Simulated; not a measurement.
Consider the redistribution: `N=C(S)[SiH2]O` + `[OH][GeH2][NH][SiH3]` → `O[SiH2][NH][GeH2][OH]` + `N=C([SiH3])S`.

Isolated molecules relaxed with PBE0-D4/def2-TZVP; ΔE leaves out vibrations. CCSD(T)/CBS is the MP2 limit (def2-TZVPP, def2-QZVPP) plus CCSD(T) − MP2 in def2-TZVPP, frozen cores. DFT in def2-TZVPP. For Ge outer-core shells are correlated without core-valence functions, which leaves a few kJ/mol of doubt a bond. Scalar relativity is left out up to krypton. One conformer a species, not always the lowest.

`N=C(S)[SiH2]O`:

Z-matrix (Å, degrees):
```
Si
O 1 1.632
C 1 1.899 2 104.6
H 1 1.485 2 112.6 3 -118.4
H 1 1.485 2 112.6 3 118.4
H 2 0.969 1 109.9 3 -0.2
S 3 1.763 1 122.0 2 -179.8
N 3 1.270 1 114.0 2 0.2
H 7 1.344 3 96.9 1 0.1
H 8 1.021 3 114.8 1 180.0
```

`[OH][GeH2][NH][SiH3]`:

```xyz
11

O     1.101   -1.275    1.969
Ge    1.264   -0.628    0.319
N    -0.374   -0.450   -0.477
Si   -1.241    0.994   -0.829
H     0.557   -0.718    2.531
H     2.102   -1.700   -0.384
H     1.888    0.776    0.337
H    -0.832   -1.327   -0.682
H    -1.563    1.120   -2.278
H    -2.530    1.079   -0.086
H    -0.374    2.129   -0.421
```

`O[SiH2][NH][GeH2][OH]`:

Cartesian coordinates in Å:
```
O 0.195 1.893 0.382
Si 0.255 1.265 -1.131
N 0.085 -0.452 -1.015
Ge -0.547 -1.306 0.458
O 0.416 -0.616 1.814
H 0.532 1.306 1.073
H 1.532 1.523 -1.852
H -0.853 1.920 -1.869
H 0.681 -1.016 -1.601
H -0.271 -2.812 0.330
H -2.024 -0.982 0.739
H 0.000 -0.724 2.672
```

`N=C([SiH3])S`:

Cartesian coordinates in Å:
```
N 0.135 0.009 -1.840
C 0.080 -0.341 -0.625
Si -0.140 0.999 0.695
S 0.143 -2.038 -0.098
H 0.233 -0.776 -2.490
H -1.518 0.892 1.242
H 0.091 2.328 0.090
H 0.821 0.738 1.799
H 0.155 -1.810 1.226
```

```json
{"level": "PBE-D4", "ΔE (kcal/mol)": "-1.9", "difference from CCSD(T)/CBS": "0.2"}
{"level": "ωB97X-V", "ΔE (kcal/mol)": "-1.7", "difference from CCSD(T)/CBS": "0.4"}
{"level": "ωB97M-V", "ΔE (kcal/mol)": "-2.0", "difference from CCSD(T)/CBS": "0.1"}
{"level": "HF/def2-TZVPP", "ΔE (kcal/mol)": "-0.8", "difference from CCSD(T)/CBS": "1.3"}
{"level": "SCS-MP2/def2-TZVPP", "ΔE (kcal/mol)": "-1.6", "difference from CCSD(T)/CBS": "0.5"}
{"level": "CCSD/def2-TZVPP", "ΔE (kcal/mol)": "-1.8", "difference from CCSD(T)/CBS": "0.3"}
{"level": "HF/def2-QZVPP", "ΔE (kcal/mol)": "-0.7", "difference from CCSD(T)/CBS": "1.4"}
{"level": "SCS-MP2/def2-QZVPP", "ΔE (kcal/mol)": "-1.6", "difference from CCSD(T)/CBS": "0.5"}
{"level": "HF/CBS(def2)", "ΔE (kcal/mol)": "-0.7", "difference from CCSD(T)/CBS": "1.4"}
{"level": "CCSD/CBS(def2)", "ΔE (kcal/mol)": "-2.0", "difference from CCSD(T)/CBS": "0.1"}
{"level": "CCSD(T)/CBS", "ΔE (kcal/mol)": "-2.1", "difference from CCSD(T)/CBS": "0"}
```

Largest T1 diagnostic among the species: 0.014.

In def2-TZVPP, CCSD(T) changes the Hartree–Fock value by −1.2 kcal/mol (the triples alone add −0.2 kcal/mol) and MP2 changes it by −1.0 kcal/mol. The D4 term adds −0.7 kcal/mol with B3LYP and −0.4 kcal/mol with PBE0; it sums over pairs of atoms, weighted by their polarisabilities, and B3LYP, whose exchange is more repulsive, gets the larger term.

B3LYP here is the variant with VWN-RPA as its local correlation; programs differ in this.

CCSD(T)/CBS has its own doubt, a few kJ/mol and more with outer-core shells, so smaller differences from it don't rank the levels.

Wall-clock times of runs on species here (9 to 12 atoms): PBE-D4/def2-TZVPP single point (4 runs), 1.9 to 2.8 s each on 2 to 4 threads, plus one NVIDIA H100 GPU for one of the runs; wB97X-V/def2-TZVPP single point (4 runs), 6.5 to 8.5 s each on 2 to 4 threads, plus one NVIDIA H100 GPU for one of the runs; B97M-V/def2-TZVPP single point, 9 s on 2 threads; MP2/def2-QZVPP single point (4 runs), 4.8 to 23 s each on 2 to 4 threads, plus one NVIDIA H100 GPU for one of the runs; PBE0-D4/def2-TZVP relaxation (4 runs), 25 to 76 s each on 2 to 4 threads, plus one NVIDIA H100 GPU for one of the runs; PBE0-D4/def2-TZVP vibrational analysis, 2.1 min on 2 threads. They ran on various AMD EPYC and Arm Neoverse processors. The hosts and some GPUs were shared with other jobs. The program was a development build.
